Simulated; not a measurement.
Valence configurations of the neptunium ion Np+ (all share [Rn]). Calculated with a radial shooting solver on a logarithmic mesh with Libxc functionals: scalar-relativistic Kohn-Sham, PBEsol, spin-unpolarised, spherical densities, point nucleus. Energies are relative to 5f4 6d1 7s1; eigenvalues in eV.

\begin{tabular}{lrrrrr}
valence & E (eV) & e(5f) & e(6d) & e(7p) & e(7s) \\ \hline
5f5 7s1 & -1.538 & -7.413 & - & - & -8.826 \\
5f4.5 6d0.5 7s1 & -1.020 & -8.882 & -7.405 & - & -9.160 \\
5f5.5 7s0.5 & -0.543 & -5.597 & - & - & -8.200 \\
5f4.5 6d1 7s0.5 & -0.122 & -8.298 & -7.010 & - & -8.848 \\
5f4 6d1 7s1 & 0.000 & -10.453 & -7.929 & - & -9.479 \\
5f4 6d2 & 1.642 & -9.230 & -7.113 & - & - \\
5f4 6d1 7p1 & 4.162 & -11.830 & -8.976 & -6.110 & - \\
5f4 6d0.5 7p1.5 & 5.693 & -13.149 & -9.888 & -6.624 & - \\
5f3 6d1 7s1 7p1 & 7.497 & -16.655 & -10.964 & -6.748 & -11.525 \\
5f3 6d1 7p2 & 12.324 & -17.966 & -11.941 & -7.355 & - \\
\end{tabular}

NIST lists [Rn] 5f4 6d1 7s1 as the ground configuration; this level of theory puts 5f5 7s1 lower, by 1.538 eV. The energies are those of spherical spin-averaged densities, not of single terms.

Timing: 10 timed runs behind this took 0.22 to 0.26 s of wall time each (median 0.24 s), on one thread (processor not recorded).
